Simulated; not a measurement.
C12H10HfN2S2⁻, that is HfCp2(NCS)2 with one electron more. Total charge -1; doublet. Geometry PBE-D4/def2-SVP, that of the neutral singlet; atoms count from 1.

```
atom   x (Å)   y (Å)   z (Å)
 Hf1   0.151   0.114  -0.102
  C2  -0.304  -1.153   2.037
  C3   0.399   0.026   2.416
  C4   1.729  -0.068   1.895
  C5   1.841  -1.298   1.194
  C6   0.581  -1.966   1.262
  H7  -1.337  -1.401   2.306
  H8  -0.002   0.860   3.005
  H9   2.513   0.691   1.999
 H10   2.730  -1.657   0.662
 H11   0.345  -2.943   0.821
 C12  -2.062  -0.978  -0.634
 C13  -1.470  -0.679  -1.893
 C14  -1.396   0.741  -2.022
 C15  -1.965   1.320  -0.851
 C16  -2.365   0.264   0.016
 H17  -2.270  -1.981  -0.241
 H18  -1.109  -1.410  -2.627
 H19  -0.963   1.289  -2.868
 H20  -2.050   2.393  -0.641
 H21  -2.848   0.382   0.994
 N22   0.700   2.119   0.116
 C23   0.966   3.285   0.307
 S24   1.316   4.819   0.557
 N25   1.486  -0.467  -1.601
 C26   2.214  -0.879  -2.478
 S27   3.172  -1.422  -3.629
```

In the def2 sets Hf takes a core potential; there is no spin–orbit coupling. Single mean-field runs in def2-TZVP are fitted with def2-universal-jkfit. The highest occupied level of the charge -1 doublet lies above zero (up to 0.21 eV). By energy differences its removal costs 1.04 eV (vertical, to the charge 0 singlet, at PBE0-D4/def2-TZVP); self-interaction error and the lack of diffuse functions both raise the level.

**Question.** Estimate the Mulliken populations from the PBE0/def2-TZVP orbitals of the program.

**Answer.** 
```tsv
atom	charge (e)	spin (α − β)	d electrons
Hf1	0.62	0.64	2.25
C2	-0.16	0.01	–
C3	-0.16	0.05	–
C4	-0.18	0.01	–
C5	-0.16	-0.02	–
C6	-0.19	0.02	–
H7	0.11	0.00	–
H8	0.12	-0.01	–
H9	0.14	0.00	–
H10	0.13	0.00	–
H11	0.12	0.00	–
C12	-0.15	-0.01	–
C13	-0.16	0.02	–
C14	-0.18	0.05	–
C15	-0.17	0.00	–
C16	-0.19	-0.01	–
H17	0.11	0.00	–
H18	0.13	0.00	–
H19	0.13	0.00	–
H20	0.14	0.00	–
H21	0.11	0.00	–
N22	-0.23	-0.09	–
C23	0.02	0.14	–
S24	-0.38	0.07	–
N25	-0.23	-0.09	–
C26	0.02	0.14	–
S27	-0.38	0.07	–
```
Mulliken values and Mayer orders depend strongly on the basis.

**Question.** Where does the spin sit?

**Answer.** Summed by element: Hf 0.64, C 0.42, H -0.02, N -0.19, S 0.14, of 1 unpaired in all. Largest on single atoms: Hf1 0.64, C23 0.14, C26 0.14.

**Question.** And the Mayer bond orders between bonded heavy atoms (over 0.3)?

**Answer.** Hf1–C2 0.33 (2.53 Å); Hf1–C3 0.32 (2.53 Å); Hf1–C13 0.31 (2.54 Å); Hf1–C14 0.31 (2.54 Å); Hf1–N22 0.88 (2.09 Å); Hf1–N25 0.87 (2.09 Å); C2–C3 1.26 (1.42 Å); C2–C6 1.22 (1.43 Å); C3–C4 1.25 (1.43 Å); C4–C5 1.38 (1.42 Å); C5–C6 1.32 (1.43 Å); C12–C13 1.32 (1.42 Å); C12–C16 1.23 (1.43 Å); C13–C14 1.25 (1.43 Å); C14–C15 1.29 (1.42 Å); C15–C16 1.34 (1.42 Å); N22–C23 2.09 (1.21 Å); C23–S24 1.95 (1.59 Å); N25–C26 2.10 (1.21 Å); C26–S27 1.94 (1.59 Å).
